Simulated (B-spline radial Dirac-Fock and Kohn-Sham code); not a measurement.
# Md²⁶⁺: eigenvalues, ΔSCF and the reference

System: mendelevium as Md²⁶⁺ in the configuration 1s2 2s2 2p6 3s2 3p6 3d10 4s2 4p6 4d10 4f14 5s2 5p6 5d7.

The density-functional columns are spherical, spin-unpolarised Dirac-Kohn-Sham results without Breit or QED terms: −ε is minus the orbital energy of the initial state and ΔSCF the difference of two total energies. The reference in the last column comes from ΔSCF Dirac-Fock with Breit, self-energy and vacuum polarisation, finite nucleus, configuration average. All numbers are from a B-spline atomic structure program, in eV; a selection of levels is shown. The Kohn-Sham columns are given as differences from the reference. For the 1s level of heavy atoms much of the gap between ΔSCF and the reference is the Breit and QED part, -1028.2 eV here; for other levels the error of the functional can be larger.

```
level  LDA −ε − DF  LDA ΔSCF − DF  Dirac-Fock
   1s       +117.6        +1037.5    146234.7
   2s       -196.6           -5.9     29110.7
2p1/2       -102.0         +148.1     28151.3
2p3/2       -171.5          +12.4     22069.1
   3s       -140.5          -73.9      8156.5
3p1/2       -110.5          -38.6      7719.4
3p3/2       -115.5          -54.5      6271.2
3d5/2        -93.4          -25.1      5328.6
   4s        -88.3          -53.5      2722.2
4p1/2        -75.7          -40.6      2518.6
4p3/2        -74.1          -42.3      2116.6
4d5/2        -57.5          -26.0      1726.7
4f5/2        -35.0           -1.7      1307.2
4f7/2        -35.6           -2.7      1287.7
   5s        -33.4          -12.9      1123.2
5p1/2        -24.8           -4.7      1032.2
5p3/2        -25.8           -7.5       915.4
   5d        -15.6           +1.8       767.3
```

Values without a named source are computed, but for edge energies of neutral atoms, which are taken from tables.
